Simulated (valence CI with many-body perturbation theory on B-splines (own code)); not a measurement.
**E1 line list for Cn⁷⁹⁺**

Level of theory: configuration interaction combined with many-body perturbation theory (CI+MBPT): five valence electrons over a frozen Dirac-Fock core [Ar] 3d10, radial functions for each j: 9 s, 9 p, 8 d, 6 f, 3 g, 1 h, with the one-electron correlation potential Σ1 (screened to all orders), the two-electron term Σ2, the three-electron term Σ3, Breit, model QED; selected single and double excitations, second order for the rest (own B-spline code, finite nucleus).

The last digits are not significant, and no measured levels were compared; by estimate large intervals hold to a few tenths of a per cent, small ones and those within an open d or f shell to about a per cent. Among the levels kept, up to 610 cm⁻¹ of a level comes from second order outside the variational space, and about a tenth of that is noise between levels of different J, which matters for small intervals. The start configuration was taken from a lighter ion of the sequence.

Lines 1 to 50 of 249 in falling wavelength, among levels below 14396 × 10³ cm⁻¹, chosen from the strongest by gf and those to the six lowest levels. Wavelengths and rates use the calculated energies. Electric multipoles are in the length gauge, E1 and E2 with the static RPA response of the core. Weak lines are less certain than strong ones. Lines between different terms over intervals too small for the method are left out, as are lines whose strength nearly cancels. The highest levels of a list are the least certain.

Levels are named by their leading jj configuration (3d3/2^4 stands for four electrons in 3d with j = 3/2), which in mixed levels can hold well under half, so a name can repeat and another be missing. Letters in brackets count levels of one name in rising energy.

```csv
λ vac (Å),Upper,Lower,A (s⁻¹),S (a.u.) with core polarisation,S without
72.37,(4s 4p1/2^2 4p3/2 4d3/2) J=5/2 [a],(4s^2 4p1/2 4p3/2 4d3/2) J=3/2 [b],1.08e+10,1.21e-02,1.27e-02
70.21,(4s 4p1/2^2 4d3/2^2) J=5/2,(4s^2 4p1/2 4d3/2^2) J=3/2,2.72e+10,2.78e-02,2.92e-02
66.70,(4s 4p1/2^2 4p3/2 4d3/2) J=7/2,(4s^2 4p1/2 4p3/2 4d3/2) J=5/2 [b],2.87e+10,3.36e-02,3.53e-02
63.16,(4s 4p1/2^2 4p3/2 4d3/2) J=3/2 [b],(4s^2 4p1/2 4p3/2 4d3/2) J=1/2 [b],1.12e+10,5.58e-03,5.85e-03
62.75,(4s 4p1/2^2 4p3/2 4d3/2) J=3/2 [b],(4s^2 4p1/2 4p3/2 4d3/2) J=3/2 [b],2.50e+10,1.22e-02,1.28e-02
62.64,(4s 4p1/2^2 4d3/2^2) J=1/2,(4s^2 4p1/2 4d3/2^2) J=1/2,8.03e+10,1.95e-02,2.05e-02
62.16,(4s 4p1/2^2 4p3/2 4d5/2) J=9/2,(4s^2 4p1/2 4p3/2 4d5/2) J=9/2,3.10e+10,3.68e-02,3.86e-02
62.08,(4s 4p1/2^2 4p3/2 4d5/2) J=7/2 [a],(4s^2 4p1/2 4p3/2 4d5/2) J=7/2 [b],1.86e+10,1.76e-02,1.85e-02
61.14,(4s 4p1/2^2 4p3/2 4d3/2) J=5/2 [a],(4s^2 4p1/2 4p3/2 4d3/2) J=7/2,9.12e+09,6.17e-03,6.48e-03
60.95,(4s 4p1/2^2 4p3/2 4d5/2) J=7/2 [a],(4s^2 4p1/2 4p3/2 4d5/2) J=5/2 [b],2.58e+10,2.31e-02,2.42e-02
60.67,(4s 4p1/2^2 4p3/2^2) J=5/2,(4s^2 4p1/2 4p3/2^2) J=5/2,3.51e+10,2.32e-02,2.44e-02
60.39,(4s 4p1/2^2 4p3/2 4d3/2) J=1/2 [b],(4s^2 4p1/2 4p3/2 4d3/2) J=1/2 [b],3.40e+10,7.39e-03,7.75e-03
59.53,(4s 4p1/2^2 4d3/2^2) J=3/2,(4s^2 4p1/2 4d3/2^2) J=5/2,7.13e+10,2.97e-02,3.12e-02
59.23,(4s 4p1/2^2 4p3/2 4d3/2) J=5/2 [b],(4s^2 4p1/2 4p3/2 4d3/2) J=5/2 [b],2.60e+10,1.60e-02,1.68e-02
59.15,(4s 4p1/2^2 4p3/2 4d5/2) J=9/2,(4s^2 4p1/2 4p3/2 4d5/2) J=7/2 [a],5.49e+10,5.61e-02,5.89e-02
58.90,(4s 4p1/2^2 4p3/2 4d3/2) J=5/2 [a],(4s^2 4p1/2 4p3/2 4d3/2) J=3/2 [a],1.39e+10,8.42e-03,8.84e-03
58.89,(4s 4p1/2^2 4p3/2 4d5/2) J=5/2 [a],(4s^2 4p1/2 4p3/2 4d5/2) J=5/2 [a],4.33e+10,2.62e-02,2.75e-02
58.85,(4s 4p1/2^2 4p3/2 4d5/2) J=7/2 [b],(4s^2 4p1/2 4p3/2 4d5/2) J=7/2 [b],1.63e+10,1.31e-02,1.38e-02
58.67,(4s 4p1/2^2 4p3/2 4d3/2) J=3/2 [a],(4s^2 4p1/2 4p3/2 4d3/2) J=3/2 [a],3.33e+10,1.33e-02,1.40e-02
58.45,(4s 4p1/2^2 4p3/2 4d3/2) J=1/2 [a],(4s^2 4p1/2 4p3/2 4d3/2) J=1/2 [a],5.16e+10,1.02e-02,1.07e-02
58.34,(4s 4p1/2^2 4p3/2 4d3/2) J=5/2 [a],(4s^2 4p1/2 4p3/2 4d3/2) J=5/2 [a],4.39e+10,2.58e-02,2.71e-02
58.24,(4s 4p1/2^2 4p3/2 4d3/2) J=7/2,(4s^2 4p1/2 4p3/2 4d3/2) J=7/2,4.59e+10,3.58e-02,3.75e-02
58.15,(4s 4p1/2^2 4p3/2^2) J=5/2,(4s^2 4p1/2 4p3/2^2) J=3/2,5.02e+10,2.92e-02,3.07e-02
58.11,(4s 4p1/2^2 4p3/2 4d3/2) J=3/2 [a],(4s^2 4p1/2 4p3/2 4d3/2) J=5/2 [a],3.72e+10,1.44e-02,1.51e-02
57.94,(4s 4p1/2^2 4p3/2 4d5/2) J=5/2 [a],(4s^2 4p1/2 4p3/2 4d5/2) J=3/2 [a],5.49e+10,3.16e-02,3.32e-02
57.83,(4s 4p1/2^2 4p3/2 4d5/2) J=7/2 [b],(4s^2 4p1/2 4p3/2 4d5/2) J=5/2 [b],2.68e+10,2.04e-02,2.14e-02
57.23,(4s 4p1/2^2 4p3/2 4d5/2) J=1/2,(4s^2 4p1/2 4p3/2 4d5/2) J=3/2 [b],9.39e+10,1.74e-02,1.82e-02
56.78,(4s 4p1/2^2 4p3/2 4d5/2) J=3/2 [b],(4s^2 4p1/2 4p3/2 4d5/2) J=1/2,4.72e+10,1.71e-02,1.79e-02
56.78,(4s 4p1/2^2 4d3/2^2) J=5/2,(4s^2 4p1/2 4d3/2^2) J=5/2,6.42e+10,3.48e-02,3.65e-02
56.53,(4s 4p1/2^2 4p3/2^2) J=1/2,(4s^2 4p1/2 4p3/2^2) J=1/2,1.12e+11,2.00e-02,2.10e-02
56.33,(4s 4p1/2^2 4p3/2 4d5/2) J=3/2 [b],(4s^2 4p1/2 4p3/2 4d5/2) J=3/2 [b],6.43e+10,2.27e-02,2.38e-02
55.92,(4s 4p1/2^2 4p3/2 4d5/2) J=3/2 [a],(4s^2 4p1/2 4p3/2 4d5/2) J=5/2 [a],8.42e+10,2.91e-02,3.05e-02
55.70,(4s 4p1/2^2 4p3/2 4d3/2) J=7/2,(4s^2 4p1/2 4p3/2 4d3/2) J=5/2 [a],9.92e+09,6.77e-03,7.10e-03
55.06,(4s 4p1/2^2 4p3/2 4d5/2) J=7/2 [a],(4s^2 4p1/2 4p3/2 4d5/2) J=9/2,3.97e+10,2.62e-02,2.74e-02
55.06,(4s 4p1/2^2 4p3/2 4d5/2) J=3/2 [a],(4s^2 4p1/2 4p3/2 4d5/2) J=3/2 [a],2.28e+10,7.51e-03,7.88e-03
54.09,(4s 4p1/2^2 4p3/2 4d5/2) J=5/2 [b],(4s^2 4p1/2 4p3/2 4d5/2) J=7/2 [b],1.12e+11,5.23e-02,5.48e-02
53.23,(4s 4p1/2^2 4p3/2 4d5/2) J=5/2 [b],(4s^2 4p1/2 4p3/2 4d5/2) J=5/2 [b],3.97e+10,1.77e-02,1.86e-02
53.17,(4s 4p1/2^2 4p3/2^2) J=3/2,(4s^2 4p1/2 4p3/2^2) J=5/2,1.27e+11,3.76e-02,3.94e-02
52.68,(4s 4p1/2^2 4p3/2 4d5/2) J=7/2 [a],(4s^2 4p1/2 4p3/2 4d5/2) J=7/2 [a],1.87e+10,1.08e-02,1.13e-02
52.51,(4s 4p1/2^2 4p3/2 4d5/2) J=7/2 [b],(4s^2 4p1/2 4p3/2 4d5/2) J=9/2,7.79e+10,4.45e-02,4.67e-02
52.47,(4s 4p1/2^2 4p3/2 4d3/2) J=5/2 [b],(4s^2 4p1/2 4p3/2 4d3/2) J=7/2,1.19e+11,5.11e-02,5.35e-02
52.39,(4s 4p1/2^2 4p3/2 4d3/2) J=3/2 [b],(4s^2 4p1/2 4p3/2 4d3/2) J=1/2 [a],2.14e+10,6.08e-03,6.37e-03
51.93,(4s 4p1/2^2 4p3/2 4d3/2) J=3/2 [b],(4s^2 4p1/2 4p3/2 4d3/2) J=5/2 [a],6.64e+10,1.83e-02,1.92e-02
51.54,(4s 4p1/2^2 4p3/2^2) J=1/2,(4s^2 4p1/2 4p3/2^2) J=3/2,8.00e+08,1.08e-04,1.12e-04
51.23,(4s 4p1/2^2 4p3/2^2) J=3/2,(4s^2 4p1/2 4p3/2^2) J=3/2,4.29e+10,1.14e-02,1.19e-02
50.86,(4s 4p1/2^2 4p3/2 4d5/2) J=3/2 [b],(4s^2 4p1/2 4p3/2 4d5/2) J=5/2 [a],2.39e+10,6.22e-03,6.51e-03
50.81,(4s 4p1/2^2 4p3/2 4d3/2) J=5/2 [b],(4s^2 4p1/2 4p3/2 4d3/2) J=3/2 [a],1.12e+10,4.35e-03,4.55e-03
50.45,(4s 4p1/2^2 4p3/2 4d3/2) J=1/2 [b],(4s^2 4p1/2 4p3/2 4d3/2) J=3/2 [a],9.70e+10,1.23e-02,1.29e-02
50.34,(4s 4p1/2^2 4p3/2 4d5/2) J=7/2 [b],(4s^2 4p1/2 4p3/2 4d5/2) J=7/2 [a],3.71e+10,1.87e-02,1.95e-02
46.55,(4s 4p1/2^2 4d3/2^2) J=3/2,(4s 4p1/2^2 4p3/2 4d3/2) J=1/2 [b],2.39e+10,4.76e-03,4.94e-03
```

The calculation behind this took 5.6 min on one thread of AMD EPYC 7R43 (Zen 3). The host was shared with other jobs, which can slow a run.
